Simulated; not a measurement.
(Me2Ga-mu-NCS)2 (C6H12Ga2N2S2). Total charge 0; triplet. Geometry r2SCAN-D4/def2-SVP, that of the neutral singlet.

Cartesian coordinates in Å:
```
Ga 0.7374 -1.1576 -0.7009
C 2.6099 -0.7407 -1.0842
C -0.3980 -2.7201 -1.0109
N -0.3718 0.5015 -1.2202
C -0.7052 0.9455 -2.3032
S -1.1365 1.5197 -3.7034
Ga -0.7367 1.1581 0.7007
C -2.6086 0.7530 1.0990
C 0.4090 2.7161 0.9957
N 0.3630 -0.5071 1.2203
C 0.6871 -0.9575 2.3035
S 1.1064 -1.5397 3.7040
H 3.2795 -1.4331 -0.5480
H 2.8198 -0.8313 -2.1624
H 2.8495 0.2864 -0.7688
H 0.0204 -3.6125 -0.5187
H -1.4097 -2.5473 -0.6140
H -0.4804 -2.9336 -2.0887
H -2.8678 -0.2577 0.7498
H -2.7963 0.8039 2.1833
H -3.2786 1.4737 0.6040
H 1.4276 2.5219 0.6275
H 0.0116 3.5973 0.4672
H 0.4685 2.9611 2.0681
```

At PBE0-D4/def2-SVP a singlet of charge 0 lies 4.16 eV below the triplet at the same geometry.

Problem. Estimate the α-spin orbital energies around the gap (eV) with PBE-D4/def2-SVP, r2SCAN-D4/def2-SVP, PBE0-D4/def2-SVP.

Solution. 
```json
{"orbital": "HOMO−5", "PBE-D4/def2-SVP": "-6.94", "r2SCAN-D4/def2-SVP": "-7.27", "PBE0-D4/def2-SVP": "-8.50"}
{"orbital": "HOMO−4", "PBE-D4/def2-SVP": "-6.70", "r2SCAN-D4/def2-SVP": "-7.12", "PBE0-D4/def2-SVP": "-8.02"}
{"orbital": "HOMO−3", "PBE-D4/def2-SVP": "-6.55", "r2SCAN-D4/def2-SVP": "-7.03", "PBE0-D4/def2-SVP": "-7.98"}
{"orbital": "HOMO−2", "PBE-D4/def2-SVP": "-6.44", "r2SCAN-D4/def2-SVP": "-6.80", "PBE0-D4/def2-SVP": "-7.63"}
{"orbital": "HOMO−1", "PBE-D4/def2-SVP": "-6.25", "r2SCAN-D4/def2-SVP": "-6.54", "PBE0-D4/def2-SVP": "-7.17"}
{"orbital": "HOMO", "PBE-D4/def2-SVP": "-2.09", "r2SCAN-D4/def2-SVP": "-2.27", "PBE0-D4/def2-SVP": "-3.33"}
{"orbital": "LUMO", "PBE-D4/def2-SVP": "-1.58", "r2SCAN-D4/def2-SVP": "-1.70", "PBE0-D4/def2-SVP": "-0.94"}
{"orbital": "LUMO+1", "PBE-D4/def2-SVP": "-1.17", "r2SCAN-D4/def2-SVP": "-1.09", "PBE0-D4/def2-SVP": "-0.49"}
{"orbital": "LUMO+2", "PBE-D4/def2-SVP": "-0.69", "r2SCAN-D4/def2-SVP": "-0.58", "PBE0-D4/def2-SVP": "0.18"}
{"orbital": "LUMO+3", "PBE-D4/def2-SVP": "-0.12", "r2SCAN-D4/def2-SVP": "0.11", "PBE0-D4/def2-SVP": "0.67"}
{"orbital": "LUMO+4", "PBE-D4/def2-SVP": "-0.09", "r2SCAN-D4/def2-SVP": "0.35", "PBE0-D4/def2-SVP": "0.79"}
{"orbital": "LUMO+5", "PBE-D4/def2-SVP": "0.52", "r2SCAN-D4/def2-SVP": "1.00", "PBE0-D4/def2-SVP": "1.44"}
{"orbital": "β HOMO", "PBE-D4/def2-SVP": "-6.11", "r2SCAN-D4/def2-SVP": "-6.34", "PBE0-D4/def2-SVP": "-7.16"}
{"orbital": "β LUMO", "PBE-D4/def2-SVP": "-5.88", "r2SCAN-D4/def2-SVP": "-6.08", "PBE0-D4/def2-SVP": "-5.42"}
```

Wall-clock times with 24 atoms in the input: PBE-D4/def2-SVP single point, 21 s; PBE0-D4/def2-SVP single point, 74 s; r2SCAN-D4/def2-SVP single point, 2.1 min. They ran on 4 threads of Arm Neoverse V2. Launch command: `dft run in.yaml --threads 4 --pin off --events-out ev --progress --plain --max-ram 6963MiB`. The times give a sense of scale, and aren't a controlled comparison. The hosts were shared, and the program was a development build.
